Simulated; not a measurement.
Reactions of AlBF2H2S, SMILES `B[S][Al]([F])[F]`.

Program: an electronic-structure code. Geometries: PBE0-D4/def2-TZVP. ΔE: electronic, gas phase. CBS: MP2 limit from def2 TZ/QZ plus the TZ coupled-cluster correction, frozen cores. This one scheme is used for every species. Functionals use def2-TZVPP. For Ge, Se outer-core shells are correlated without core-valence functions, which leaves a few kJ/mol of doubt a bond. Scalar relativity is left out up to krypton. One conformer a species, not always the lowest. Close contacts that the SMILES don't draw, and that count in the energies: H···Al 1.92 Å in `B[S][Al]([F])[F]`.

| reaction | r2SCAN-D4 (kJ/mol) | CCSD/CBS(def2) (kJ/mol) |
| --- | --- | --- |
| `B[S][Al]([F])[F]` + `OB(S)Cl` → `BSB(O)Cl` + `[F][Al]([F])[SH]` | 27 | 19 |
| `B[S][Al]([F])[F]` + `C1CC1` → `[F][Al]([F])[CH]1CC1` + `BS` | 102 | 94 |
| `B[S][Al]([F])[F]` + ethanol → `CC[O][Al]([F])[F]` + `BS` | -17 | -26 |
| `B[S][Al]([F])[F]` + H₂Se → `[F][Al]([F])[SeH]` + `BS` | -6 | -14 |
| `B[S][Al]([F])[F]` + `N[SiH2]CO` → `BN[SiH2]CO` + `[F][Al]([F])[SH]` | -30 | -43 |
| `B[S][Al]([F])[F]` + `O=[C](O)[GeH3]` → `BO[C](=O)[GeH3]` + `[F][Al]([F])[SH]` | 0 | -17 |
| `B[S][Al]([F])[F]` + `CNCN` → `BN(C)CN` + `[F][Al]([F])[SH]` | -55 | -63 |
| `B[S][Al]([F])[F]` + `C=CNCF` → `BC(=C)NCF` + `[F][Al]([F])[SH]` | 74 | 65 |
| `B[S][Al]([F])[F]` + CH₃NH₂ → `C[NH][Al]([F])[F]` + `BS` | 21 | 13 |

**Question.** Give the CCSD(T)/CBS values in the same order. (An estimate is asked.)

**Answer.** Computed: 22, 97, -21, -10, -37, -11, -60, 69, 18 kJ/mol.

Largest T1 diagnostic: 0.015, for `BO[C](=O)[GeH3]`.

Wall times of runs on species here (3 to 14 atoms): PBE0-D4/def2-TZVPP single point (21 runs), 0.55 to 5 s each; PBE0-D4/def2-TZVP vibrational analysis (17 runs), 4.5 s to 3.8 min each. They ran on 2 to 4 threads of various AMD EPYC, Arm Neoverse and Intel Xeon processors (where recorded). Some hosts were shared, so the times are rough. The program was a development build.
